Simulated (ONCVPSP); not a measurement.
## Scattering properties, ONCV potential for radium (Ra)

ONCVPSP 4.0.1 input, shortened (lines: element, Z, core and valence counts, functional; n l f; lmax; l rc ep ncon nbas qcut; lloc lpopt rc5 dvloc0; l nproj debl; icmod fcfact rcfact), LDA (Perdew-Wang 92), scalar-relativistic:

```
  Ra 88.00   13    3  -001012      upf
    1    0    2.00
    2    0    2.00
    2    1    6.00
    3    0    2.00
    3    1    6.00
    3    2   10.00
    4    0    2.00
    4    1    6.00
    4    2   10.00
    4    3   14.00
    5    0    2.00
    5    1    6.00
    5    2   10.00
    6    0    2.00
    6    1    6.00
    7    0    2.00
    2
    0    3.20    0.00    4    8    3.10
    1    2.45    0.00    5   10    3.70
    2    2.65    0.22    4    7    3.10
    4    5    2.00    0.00
    0    2    3.60
    1    3    1.00
    2    3    3.50
    3    4.75    1.25
```

In the d channel the program set the typed energies aside and used 0.050, 3.550, 7.050 Ha.

The phase is arctan(r·R′/R) of the radial function R(r), unwrapped; energies in Ha, scanned from -3 to 5 Ha. A pole is an energy at which the radial function vanishes at the test radius. The pseudo phase is shifted by a multiple of π to meet the all-electron one at the reference energy, and phase errors are pseudo minus all-electron; the curves can meet again beyond the range given. Levels narrower than the energy grid can be missing from the lists of poles.

| channel | radius (bohr) | reference energy (Ha) | poles, all-electron | poles, pseudo | unbroken range about the reference energy with phases within 0.05 rad | phase error 1 Ha above the reference energy (rad) |
| --- | --- | --- | --- | --- | --- | --- |
| s | 3.25 | -0.13 | -1.25, 1.23, 4.82 | -1.25, 0.86, 1.47, 4.75 | below 0.8 | -0.100 |
| p | 2.48 | -0.61 | 0.07, 4.93 | 0.07, 4.87 | the whole range | +0.000 |
| d | 2.68 | 0.05 | -2.54, 1.16 | 1.15 | above -2.5 | -0.001 |

Note: no bound ghost flagged; GHOST(+) flagged for s at 24.4 eV, p at 204.6 eV.

Phases in the d channel:

```
E (Ha)  all-electron  pseudo
 -2.98         1.374  -1.761
 -2.76         1.357  -1.771
 -2.54        -1.557  -1.782
 -2.32        -1.782  -1.796
 -2.10        -1.805  -1.812
 -1.88        -1.827  -1.832
 -1.66        -1.853  -1.857
 -1.44        -1.886  -1.890
 -1.22        -1.931  -1.935
 -1.00        -1.998  -2.001
 -0.78        -2.104  -2.107
 -0.56        -2.300  -2.303
 -0.34        -2.721  -2.724
 -0.12        -3.498  -3.499
  0.10        -4.101  -4.101
  0.32        -4.379  -4.380
  0.54        -4.522  -4.523
  0.76        -4.610  -4.611
  0.98        -4.672  -4.673
  1.20        -4.722  -4.723
  1.42        -4.767  -4.768
  1.64        -4.812  -4.814
  1.86        -4.864  -4.867
  2.08        -4.933  -4.935
  2.30        -5.037  -5.041
  2.52        -5.238  -5.243
  2.74        -5.744  -5.754
  2.96        -6.742  -6.747
  3.18        -7.298  -7.299
  3.40        -7.512  -7.512
  3.62        -7.617  -7.617
  3.84        -7.681  -7.681
  4.06        -7.723  -7.723
  4.28        -7.755  -7.755
  4.50        -7.780  -7.780
  4.72        -7.801  -7.801
  4.94        -7.819  -7.819
```

Cost: the ONCVPSP run behind this needed 6.7 s of wall time on one thread (processor not recorded).
